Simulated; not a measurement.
Reaction (formal exchange of groups at the Si–Zn bond): `N[CH2][Zn][SiH3]` + `B[SiH](F)F` → `B[Si](F)(F)[SiH3]` + `N[CH2][ZnH]`

Program: an electronic-structure code. Geometries: PBE0-D4/def2-TZVP. ΔE: electronic, gas phase. CCSD(T)/CBS adds triple-zeta CCSD(T) − MP2 to the extrapolated MP2 energy (def2 sets, frozen cores). DFT in def2-TZVPP. HSE06 is defined as in plane-wave codes. Scalar relativity is left out up to krypton. One conformer a species, not always the lowest.

`N[CH2][Zn][SiH3]`:

```xyz
11

N    -1.996    0.704    1.394
C    -1.363   -0.567    1.002
Zn    0.245   -0.420   -0.155
Si    2.157   -0.051   -1.539
H    -1.348    1.294    1.900
H    -2.291    1.231    0.581
H    -2.120   -1.182    0.507
H    -1.113   -1.115    1.915
H     3.200    0.775   -0.862
H     1.813    0.659   -2.808
H     2.818   -1.329   -1.935
```

`B[SiH](F)F`:

```xyz
7

B     0.026    1.221    0.064
Si    0.002   -0.788   -0.048
F    -0.280   -1.448    1.375
F    -1.158   -1.305   -1.012
H    -0.290    1.891   -0.873
H     0.417    1.775    1.046
H     1.283   -1.345   -0.552
```

`B[Si](F)(F)[SiH3]`:

```xyz
10

B    -0.861   -1.021   -1.503
Si   -0.365    0.644   -0.496
F     0.487    1.647   -1.408
F    -1.664    1.470   -0.058
Si    0.893    0.173    1.444
H    -1.844   -1.636   -1.219
H    -0.125   -1.479   -2.326
H     2.126   -0.571    1.072
H     1.265    1.442    2.124
H     0.089   -0.670    2.369
```

`N[CH2][ZnH]`:

```xyz
8

N     0.626   -0.461   -0.970
C    -0.299   -0.421    0.167
Zn   -0.535    1.426    0.789
H     1.560   -0.192   -0.691
H     0.700   -1.400   -1.347
H    -0.042   -1.107    0.989
H    -1.287   -0.736   -0.187
H    -0.722    2.890    1.250
```

| level | ΔE (kJ/mol) | difference from CCSD(T)/CBS |
| --- | --- | --- |
| LDA (SPW92) | 21.6 | -6.5 |
| revPBE-D4 | 20.7 | -7.4 |
| PBE0-D4 | 23.0 | -5.1 |
| BHLYP-D4 | 24.0 | -4.1 |
| BLYP | 31.8 | 3.7 |
| r2SCAN | 25.8 | -2.3 |
| r2SCAN0 | 26.3 | -1.8 |
| HSE06 | 26.4 | -1.7 |
| RPA@PBE/def2-TZVPP | 23.3 | -4.8 |
| HF/def2-SVP | 34.5 | 6.4 |
| MP2/def2-SVP | 35.1 | 7.0 |
| CCSD/def2-SVP | 34.9 | 6.8 |
| CCSD(T)/def2-SVP | 34.6 | 6.5 |
| MP2/def2-TZVPP | 27.8 | -0.3 |
| CCSD/def2-TZVPP | 25.7 | -2.4 |
| SCS-MP2/def2-QZVPP | 29.0 | 0.9 |
| CCSD(T)/CBS | 28.1 | 0 |

Largest T1 diagnostic among the species: 0.014.

Leaving LDA and LC-ωPBE aside and taking each functional with its dispersion term where it has one, the values, not all of them listed here, spread over 10.2 kJ/mol, from B97M-V to B2PLYP. LDA lies −5.2 kJ/mol from PBE without D4. The D4 term adds −5.8 kJ/mol with B3LYP and −3.2 kJ/mol with PBE0; it sums over pairs of atoms, weighted by their polarisabilities, and B3LYP, whose exchange is more repulsive, gets the larger term.

B3LYP here is the variant with VWN-RPA as its local correlation; programs differ in this.

Wall times of runs on species here (7 to 11 atoms): revPBE-D4/def2-TZVPP single point (4 runs), 1.4 to 2.2 s each; PBE-D4/def2-TZVPP single point (4 runs), 2 to 3 s each; PBE0-D4/def2-TZVPP single point (4 runs), 2 to 4.3 s each; B97M-V/def2-TZVPP single point (4 runs), 4.7 to 11 s each; PBE0-D4/def2-TZVP relaxation (4 runs), 18 to 55 s each; PBE0-D4/def2-TZVP vibrational analysis (4 runs), 64 s to 2.1 min each. They ran on 2 to 4 threads of various Arm Neoverse and Intel Xeon processors (where recorded). Some hosts were shared with other jobs. The program was a development build.
